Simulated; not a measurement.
CH5ClSeSi (`C[Se][SiH2]Cl`). Total charge 0; spin multiplicity 1.

```xyz
9

C     0.2683   -1.5157    0.4503
Se    1.3821   -0.1940   -0.4708
Si   -0.1751    1.4254   -0.5754
Cl   -0.7286    2.1058    1.2893
H     0.8886   -2.4010    0.5770
H    -0.6027   -1.7607   -0.1539
H    -0.0306   -1.1339    1.4239
H     0.4180    2.5479   -1.3352
H    -1.4199    0.9263   -1.2052
```

Q: What are the harmonic wavenumbers in cm⁻¹ at PBE0-D4/def2-TZVP (finite differences of forces, unscaled)? (An estimate is asked.)

A: the program gave: 58, 107, 129, 177, 403, 532, 546, 608, 711, 833, 917, 922, 938, 1308, 1462, 1469, 2235, 2259, 3080, 3183, 3185.

Q: Is this a minimum?

A: Yes, all 21 modes are real.

Q: Give the ideal-gas thermochemistry at 298.15 K and 1 bar (rigid rotor, harmonic oscillator; point group C1, symmetry number 1).

A: Zero-point energy 149.9 kJ/mol; H(298) − E = 170.4 kJ/mol; entropy 359.0 J/(mol·K), of which translation 172.1, rotation 117.4, vibration 69.5; G(298) − E = 63.3 kJ/mol. Modes under 100 cm⁻¹ are hindered rotations or soft bends, so the harmonic entropy is rough.

Q: And at 400, 500, 600, 800 and 1000 K?

A: 
| T (K) | H − E (kJ/mol) | S (J/mol/K) | G − E (kJ/mol) |
| --- | --- | --- | --- |
| 400 | 181.3 | 390.4 | 25.1 |
| 500 | 193.5 | 417.5 | -15.3 |
| 600 | 206.8 | 441.8 | -58.3 |
| 800 | 236.1 | 483.8 | -150.9 |
| 1000 | 268.1 | 519.5 | -251.4 |

Wall-clock times of runs on this molecule (9 atoms): PBE0-D4/def2-TZVP relaxation, 22 s; PBE0-D4/def2-TZVP vibrational analysis, 97 s. They ran on 4 threads (processor not recorded). The program was a development build.
